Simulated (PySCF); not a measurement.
In(F)3(OH2) (F3H2InO), SMILES O.[F][In]([F])[F] (of its parts, which are bonded in the computed structure), neutral, multiplicity 1.

The structure is a stationary point at B3LYP-D3(BJ)/def2-SVP. A frequency run showed that this geometry is not a minimum. The structure was generated by enumeration; whether it is a known compound was not checked. The def2 effective core potentials stand for the cores of In; spin–orbit coupling is left out.

These are TDA-PBE/def2-SVPD (PySCF 2.14.0) values and carry that method's errors.

Vertical excitations. The molecule is in vacuum. State labels are in the subgroup Cs.

**Question.** Estimate the UV-visible absorptions. (The exact figures need the calculation; the answer reports its results.)

**Answer.** 
```json
[
 {"state": "S1", "symmetry": "A\"", "energy (eV)": "5.23", "λ (nm)": "237", "f": "0.003", "main pairs": "HOMO−2→LUMO 70 %, HOMO→LUMO 28 %"},
 {"state": "S2", "symmetry": "A\"", "energy (eV)": "5.29", "λ (nm)": "235", "f": "0.004", "main pairs": "HOMO−4→LUMO 73 %, HOMO→LUMO 15 %, HOMO−2→LUMO 12 %"},
 {"state": "S3", "symmetry": "A'", "energy (eV)": "5.29", "λ (nm)": "234", "f": "0.005", "main pairs": "HOMO−3→LUMO 78 %, HOMO−1→LUMO 19 %"},
 {"state": "S4", "symmetry": "A'", "energy (eV)": "5.34", "λ (nm)": "232", "f": "0.036", "main pairs": "HOMO−1→LUMO 74 %, HOMO−3→LUMO 20 %"},
 {"state": "S5", "symmetry": "A\"", "energy (eV)": "5.37", "λ (nm)": "231", "f": "0.034", "main pairs": "HOMO→LUMO 52 %, HOMO−4→LUMO 26 %, HOMO−2→LUMO 17 %"},
 {"state": "S6", "symmetry": "A'", "energy (eV)": "5.56", "λ (nm)": "223", "f": "0.059", "main pairs": "HOMO−5→LUMO 94 %"},
 {"state": "S7", "symmetry": "A'", "energy (eV)": "6.67", "λ (nm)": "186", "f": "0.033", "main pairs": "HOMO−6→LUMO 66 %, HOMO−8→LUMO 19 %"},
 {"state": "S8", "symmetry": "A\"", "energy (eV)": "6.84", "λ (nm)": "181", "f": "0.061", "main pairs": "HOMO−7→LUMO 73 %, HOMO−4→LUMO+1 19 %"},
 {"state": "S9", "symmetry": "A'", "energy (eV)": "7.15", "λ (nm)": "173", "f": "0.046", "main pairs": "HOMO−8→LUMO 56 %, HOMO−3→LUMO+1 15 %, HOMO−5→LUMO+1 11 %"},
 {"state": "S10", "symmetry": "A\"", "energy (eV)": "7.23", "λ (nm)": "172", "f": "0.000", "main pairs": "HOMO→LUMO+1 98 %"},
 {"state": "T1", "symmetry": "A\"", "energy (eV)": "4.84", "λ (nm)": "256", "f": "0", "main pairs": "HOMO→LUMO 92 %"},
 {"state": "T2", "symmetry": "A'", "energy (eV)": "4.88", "λ (nm)": "254", "f": "0", "main pairs": "HOMO−1→LUMO 98 %"},
 {"state": "T3", "symmetry": "A\"", "energy (eV)": "4.94", "λ (nm)": "251", "f": "0", "main pairs": "HOMO−2→LUMO 93 %"},
 {"state": "T4", "symmetry": "A'", "energy (eV)": "4.98", "λ (nm)": "249", "f": "0", "main pairs": "HOMO−3→LUMO 98 %"}
]
```
Triplets are in the Tamm–Dancoff approximation.
